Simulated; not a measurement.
Values are calculated unless marked as measured or tabulated.
Neutral phosphorus, configuration [Ne] 3s2 3p3.

Level of theory: non-relativistic Kohn-Sham, Tao-Mo meta-GGA, spin-polarised, spherical densities, point nucleus; open shells are filled with parallel spins first; meta-GGA in the generalised Kohn-Sham scheme (a radial shooting solver on a logarithmic mesh with Libxc functionals).

Energy parts (hartree):
part                      energy
total                 -341.17184
kinetic                340.75398
electron-nucleus      -812.26386
Hartree                153.41286
exchange-correlation   -23.07481

Orbitals (lengths in bohr, moments of r in powers of bohr; <r^-3> diverges for s and p1/2; r(max) is where P^2 peaks; r(90%) holds 90 % of the orbital's charge):
| orbital | occ. | eigenvalue (hartree) | r(max) | <r> | <r^-3> | r(90%) |
|---|---|---|---|---|---|---|
| 1s up | 1 | -76.59901 | 0.06801 | 0.1038 | - | 0.185 |
| 1s down | 1 | -76.58784 | 0.06801 | 0.1038 | - | 0.185 |
| 2s up | 1 | -6.41185 | 0.4190 | 0.5195 | - | 0.815 |
| 2s down | 1 | -6.40410 | 0.4193 | 0.5199 | - | 0.816 |
| 2p up | 3 | -4.56858 | 0.3550 | 0.4858 | 62.44 | 0.812 |
| 2p down | 3 | -4.55382 | 0.3555 | 0.4860 | 62.31 | 0.812 |
| 3s up | 1 | -0.55076 | 1.592 | 1.907 | - | 2.89 |
| 3s down | 1 | -0.44146 | 1.566 | 1.918 | - | 2.93 |
| 3p up | 3 | -0.23204 | 1.820 | 2.316 | 3.665 | 3.64 |
| 3p down | 0 | -0.13029 | 1.849 | 2.447 | 3.468 | 3.93 |

The highest occupied level is 3p up at -6.314 eV. For comparison, the ionisation energy in NIST's Atomic Spectra Database is 10.487 eV (measured). In exact Kohn-Sham theory the highest level is minus the ionisation energy, but local and semilocal functionals leave it too shallow, through self-interaction and a potential that decays too fast; potentials with the right tail come closer. Virial ratio -V/T = 2.00123. Spin moment in Bohr magnetons: 3. Summed over all electrons, <r^2> = 30.13 bohr^2, which gives a Langevin (diamagnetic) susceptibility term of -23.9 x 10^-6 cm^3/mol. The spin density at the nucleus is -0.0577 e/bohr^3 (1s -0.1390, 2s 0.2327, 3s -0.1514), a Fermi contact field of -3.03 T. The electron density at the nucleus is 2191 e/bohr^3. The density falls to 0.001 e/bohr^3 at r = 4.21 bohr.

Run on one thread of a shared host, so times are rough (Arm Neoverse V2): 0.09 s of CPU time, 0.09 s wall, 10 iterations on 2597 mesh points.
